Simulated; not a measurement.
Reactions of C₅H₁₃InO, SMILES `C[O][In]([CH3])[CH](C)C`.

Isolated molecules relaxed with PBE0-D4/def2-TZVP; ΔE leaves out vibrations. CBS: MP2 limit from def2 TZ/QZ plus the TZ coupled-cluster correction, frozen cores. This one scheme is used for every species, atoms too. DFT in def2-TZVPP. B3LYP here is the variant with VWN-RPA as its local correlation; programs differ in this. No spin–orbit coupling; open shells (•) take unrestricted orbitals. Spin–orbit coupling would lower the free atoms: a little for C, O; strongly for In. def2 core potentials past Kr. Bonds to In, Sn are less sure, by a few kJ/mol each and by 10 to 20 or more in all where they break to atoms, as the def2 sets lack core-valence functions. Each species was taken in one conformer, which may not be the lowest.

| reaction | PBE-D4 (kcal/mol) | CCSD/CBS(def2) (kcal/mol) | B3LYP-D4 (kcal/mol) | HF/CBS(def2) (kcal/mol) |
| --- | --- | --- | --- | --- |
| `C[O][In]([CH3])[CH](C)C` + CH₃OH → `C[O][In]([CH3])[O]C` + `CCC` | -13.3 | -14.3 | -15.0 | -20.2 |
| `C[O][In]([CH3])[CH](C)C` → 5 C• + 13 H• + In• + O• | 1797.5 | 1750.3 | 1766.0 | 1309.6 |
| `C[O][In]([CH3])[CH](C)C` + `[OH][Sn][SH]` → `CC(C)[O][Sn][SH]` + `C[O][InH][CH3]` | 7.3 | 8.9 | 5.7 | 3.7 |
| `C[O][In]([CH3])[CH](C)C` + NH₃ → `C[O][In]([CH3])[NH2]` + `CCC` | -8.6 | -10.7 | -10.1 | -16.3 |
| `C[O][In]([CH3])[CH](C)C` + H₂S → `C[O][In]([CH3])[SH]` + `CCC` | -29.8 | -30.4 | -30.7 | -37.5 |
| `C[O][In]([CH3])[CH](C)C` + HCl → `C[O][In]([CH3])[Cl]` + `CCC` | -37.6 | -39.4 | -39.8 | -49.6 |
| `C[O][In]([CH3])[CH](C)C` + `SBCl` → `C[O][In]([CH3])[Cl]` + `CC(C)BS` | -16.7 | -19.0 | -18.7 | -26.2 |
| `C[O][In]([CH3])[CH](C)C` + `CC(C)(C)N` → `C[O][In]([CH3])[NH2]` + `CC(C)C(C)(C)C` | -12.0 | -14.9 | -13.0 | -13.4 |
| `C[O][In]([CH3])[CH](C)C` + H₂ → `C[O][InH][CH3]` + `CCC` | -11.6 | -12.6 | -13.1 | -23.1 |
| `C[O][In]([CH3])[CH](C)C` → `C[O][InH][CH3]` + `C=CC` | 25.9 | 25.4 | 22.5 | 13.0 |

Task: Give the CCSD(T)/CBS values in the same order. (An estimate is asked.)

Result: the program gave: -13.8, 1773.8, 8.9, -9.8, -29.6, -38.1, -18.0, -15.0, -10.6, 26.4 kcal/mol.

Largest T1 diagnostic: 0.017, for `[OH][Sn][SH]`.

Wall-clock times of runs on species here (2 to 23 atoms): PBE0-D4/def2-TZVPP single point (19 runs), 0.05 to 7 s each on 2 to 4 threads, plus one NVIDIA H100 GPU for 6 of the runs; PBE0-D4/def2-TZVP vibrational analysis (15 runs), 0.15 s to 5.5 min each on 2 to 4 threads, plus one NVIDIA H100 GPU for 3 of the runs. They ran on various AMD EPYC and Arm Neoverse processors (where recorded). Some hosts and some GPUs were shared, so the times are rough. The program was a development build.
